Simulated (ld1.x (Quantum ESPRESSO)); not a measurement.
The numbers below are computed, except where a source is named.
**Hardness and transferability of assorted potentials**

Generated with ld1.x 7.5 (TM, RRKJ, ultrasoft, PAW), atompaw 4.2 or ONCVPSP 4.0.1. The cutoff is in Ry: for ld1.x and atompaw files where the sum of valence levels is converged to 10 mRy in a Bessel basis, for ONCV files where the hardest occupied wave has 1 mHa per electron of residual kinetic energy. The error is the largest all-electron minus pseudo excitation energy over each file’s own test configurations (ionisations up to +4, promotions, holes and added fractions of an electron), all of which were solved. The labels leave out finer settings (local radius, basis sizes, second energies), which also bear on the numbers. Spin-polarised tests are not counted. The rows are a selection from randomly drawn settings: files with unsolved tests, undetermined cutoffs or missed reference levels are left out.

A true bound ghost makes a file unfit for plane-wave use even where its test errors are small: the radial tests pick states by their node count and pass the ghost by.

| element | potential | cutoff (Ry) | largest error (meV) | bound ghosts |
| --- | --- | --- | --- | --- |
| O | TM, LDA (PZ), scalar-relativistic, rc 0.65/1.65/1.65 (spd), local smoothed, core correction no, reference 2s2 2p4 | 140 | +3295 | none |
| K | TM, LDA (PZ), fully relativistic, rc 3.20/3.30/3.25/3.10 (spdf), local s, core correction yes, reference 4s1 4p0 | 6 | -3.8 | p1/2, p3/2 |
| K | TM semilocal, LDA (PZ), scalar-relativistic, rc 3.60/4.20/4.20 (spd), local d, core correction no, reference 3d1 4s0 4p0 | 6 | +58 | none |
| Sr | PAW, PBE, scalar-relativistic, rc 2.15/2.35/3.45 (spd), local smoothed, core correction yes, reference 4s2 4p6 4d0 5s0.5 5p0 | 15 | -12 | none |
| Sb | ultrasoft, PBE, scalar-relativistic, rc 2.40/2.85 (sp), local smoothed, core correction yes, reference 5s2 5p3 | 6 | -497 | none |
| Hf | TM, PBE, scalar-relativistic, rc 2.45/3.90/2.95 (spd), local smoothed, core correction yes, reference 5d2 6s1.5 6p0 | 18 | -275 | none |
| Re | TM, revPBE, scalar-relativistic, rc 1.95/1.65/2.30 (spd), local s, core correction yes, reference 5p6 5d5 6s0 6p0 | 45 | -241 | none |
| Ir | TM, revPBE, fully relativistic, rc 2.05/3.50/1.60 (spd), local s, core correction no, reference 5d7 6s2 6p0 | 40 | -255 | none |
| Po | TM, PBE, scalar-relativistic, rc 1.45/2.05/1.75 (spd), local p, core correction no, reference 6s2 6p2 | 60 | +206 | d |

(1) Fill in the row for Cr: TM semilocal, LDA (PZ), scalar-relativistic, rc 2.55/2.75/1.35 (spd), local p, core correction yes, reference 3d5 4s0 4p0.

## Answers

(1) cutoff 110 Ry, largest error -1043 meV, bound ghosts: none.

Run times: 10 timed runs behind this needed 0.87 to 3.4 s of wall time each (median 1.6 s), on one thread (processor not recorded).
